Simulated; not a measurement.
Reactions of CH$_{6}$MgO$_{2}$Si (`C[O][Mg][O][SiH3]`).

Gas-phase electronic energies from the program, PBE0-D4/def2-TZVP geometries. CCSD(T)/CBS is the MP2 limit (def2-TZVPP, def2-QZVPP) plus CCSD(T) − MP2 in def2-TZVPP, frozen cores. This one scheme is used for every species, atoms too. DFT in def2-TZVPP. Open shells (•) are unrestricted, without spin–orbit coupling. Spin–orbit coupling would lower the free atoms: a little for C, O, Si. Bonds to Br, Mg are less sure, by a few kJ/mol each and by 10 to 20 or more in all where they break to atoms, as the def2 sets lack core-valence functions. Scalar relativity is left out up to krypton. Each species was taken in one conformer, which may not be the lowest.

| reaction | CCSD/CBS(def2) (kJ/mol) | PBE-D4 (kJ/mol) |
| --- | --- | --- |
| `C[O][Mg][O][SiH3]` + NH₃ → `[NH2][Mg][O][SiH3]` + CH₃OH | 64 | 57 |
| `C[O][Mg][O][SiH3]` + HCl → `[SiH3][O][Mg][Cl]` + CH₃OH | -80 | -82 |
| `C[O][Mg][O][SiH3]` + `C=C(O)S` → `C=C(S)OC` + `[OH][Mg][O][SiH3]` | -16 | -15 |
| `C[O][Mg][O][SiH3]` + `O[Si]Br` → `[SiH3]O[Si]Br` + `C[O][Mg][OH]` | 27 | 24 |
| `C[O][Mg][O][SiH3]` + `CC(F)S` → `CC(F)S[SiH3]` + `C[O][Mg][OH]` | 78 | 56 |
| `C[O][Mg][O][SiH3]` + `O[SiH2][SiH3]` → `[SiH3]O[SiH2][SiH3]` + `C[O][Mg][OH]` | 20 | 17 |
| `C[O][Mg][O][SiH3]` + H₂ → `C[O][MgH]` + silanol | 138 | 118 |
| `C[O][Mg][O][SiH3]` → `[CH2]` (triplet) + `[OH][Mg][O][SiH3]` | 367 | 387 |
| `C[O][Mg][O][SiH3]` → C• + 6 H• + Mg (atom) + 2 O• + Si• | 3824 | 3848 |
| `C[O][Mg][O][SiH3]` + `NC(O)O` → `NC(O)O[SiH3]` + `C[O][Mg][OH]` | 44 | 37 |

Task: Give the CCSD(T)/CBS values in the same order. (An estimate is asked.)

Result: The calculation gave: 63, -79, -17, 27, 74, 20, 140, 377, 3871, 43 kJ/mol.

Largest T1 diagnostic: 0.012, for `C=C(O)S`.

Wall times of runs on species here (2 to 12 atoms): PBE-D4/def2-TZVPP single point (22 runs), 0.1 to 8.5 s each; PBE0-D4/def2-TZVP vibrational analysis (19 runs), 0.15 s to 4.3 min each. They ran on 2 to 4 threads of various AMD EPYC, Arm Neoverse and Intel Xeon processors (where recorded). Some hosts were shared with other jobs. The program was a development build.
